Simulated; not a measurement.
Calculated with an electronic-structure code (gas phase, PBE0-D4/def2-TZVP geometries, no zero-point term in ΔE). CCSD(T)/CBS is the MP2 limit (def2-TZVPP, def2-QZVPP) plus CCSD(T) − MP2 in def2-TZVPP, frozen cores. This one scheme is used for every species, atoms too. DFT in def2-TZVPP. No spin–orbit coupling; open shells (•) take unrestricted orbitals. Spin–orbit coupling would lower the free atoms: a little for C, Cl, O, Si. One conformer a species, not always the lowest.

Reaction (atomization): `CC(C)O[SiH2]Cl` → 3 C• + Cl• + 9 H• + O• + Si•

| level | ΔE (kJ/mol) |
| --- | --- |
| ωB97X-V | 5704.2 |
| MP2/def2-TZVPP | 5631.4 |
| SCS-MP2/def2-TZVPP | 5611.7 |
| MP2/def2-QZVPP | 5713.2 |

Problem. What does CCSD(T)/CBS give? (An estimate is asked.)

Solution. Computed: +5695.1 kJ/mol. The listed levels differ from it by 9.1, -63.7, -83.4, 18.1 kJ/mol.

Largest T1 diagnostic among the species: 0.012.

The D4 term adds +54.6 kJ/mol with B3LYP and +29.2 kJ/mol with PBE0; it sums over pairs of atoms, weighted by their polarisabilities, and B3LYP, whose exchange is more repulsive, gets the larger term. In def2-TZVPP, CCSD(T) changes the Hartree–Fock value by +1286.2 kJ/mol (the triples alone add +70.7 kJ/mol) and MP2 changes it by +1360.4 kJ/mol; breaking electron pairs costs correlation energy, which Hartree–Fock lacks. From PBE to PBE0 (25 % exact exchange), in def2-TZVPP and without D4, ΔE moves by −60.8 kJ/mol: exact exchange takes away binding that semilocal exchange gives to molecules.

B3LYP here is the variant with VWN-RPA as its local correlation; programs differ in this.

For atomizations the MP2-based limit and the directly extrapolated one differ by several kJ/mol either way, and by 10 to 25 for some Ge, Se and Sn compounds, so smaller differences from it don't rank the levels.

Wall times of runs on species here (15 atoms): MP2/def2-QZVPP single point, 7.5 s; PBE0-D4/def2-TZVPP single point, 9.5 s; wB97X-V/def2-TZVPP single point, 11 s; CCSD(T)/def2-TZVPP single point, 20 s; PBE0-D4/def2-TZVP relaxation, 2.9 min. They ran on one NVIDIA H100 GPU, with 2 threads of AMD EPYC 7R13. The hosts and some GPUs were shared, so the times are rough. The program was a development build.
